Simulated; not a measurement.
Species: the neptunium ion Np61+. Configuration: [Ar] 3d10 4s2 4p2. Calculated with a radial shooting solver on a logarithmic mesh with Libxc functionals: Dirac Kohn-Sham, PBE, spin-unpolarised, spherical densities, finite nucleus; open shells fill j = l - 1/2 first; Fermi nuclear charge, rms radius 5.7436 fm.

Unscreened Slater integrals over Kohn-Sham orbitals (hartree). Large and small components are both included. Empty in this configuration: 4p3/2.

integral,value
"F0(4p1/2,4p1/2)",3.2421
"F0(4p1/2,4s1/2)",3.2049
"G1(4p1/2,4s1/2)",2.1034
"F0(4p1/2,3d5/2)",4.0310
"G3(4p1/2,3d5/2)",0.41459
"F0(4p1/2,3d3/2)",4.0652
"G1(4p1/2,3d3/2)",0.40661
"F0(4p1/2,4p3/2)",3.0959
"G2(4p1/2,4p3/2)",1.4978
"F0(4s1/2,4s1/2)",3.1727
"F0(4s1/2,3d5/2)",3.9471
"G2(4s1/2,3d5/2)",0.39294
"F0(4s1/2,3d3/2)",3.9775
"G2(4s1/2,3d3/2)",0.38461
"F0(4s1/2,4p3/2)",3.0667
"G1(4s1/2,4p3/2)",2.0044
"F0(3d5/2,3d5/2)",6.7212
"F2(3d5/2,3d5/2)",3.4614
"F4(3d5/2,3d5/2)",2.2358
"F0(3d5/2,3d3/2)",6.8483
"F2(3d5/2,3d3/2)",3.4989
"G2(3d5/2,3d3/2)",3.3905
"G4(3d5/2,3d3/2)",2.1884
"F0(3d5/2,4p3/2)",3.7651
"F2(3d5/2,4p3/2)",1.1146
"G1(3d5/2,4p3/2)",0.35462
"G3(3d5/2,4p3/2)",0.36316
"F0(3d3/2,3d3/2)",6.9862
"F2(3d3/2,3d3/2)",3.5489
"F0(3d3/2,4p3/2)",3.7947
"F2(3d3/2,4p3/2)",1.0884
"G1(3d3/2,4p3/2)",0.35353
"G3(3d3/2,4p3/2)",0.35411
"F0(4p3/2,4p3/2)",2.9758
"F2(4p3/2,4p3/2)",1.5275

Time and hardware: the run behind this took 0.1 s of wall time on one thread (processor not recorded).
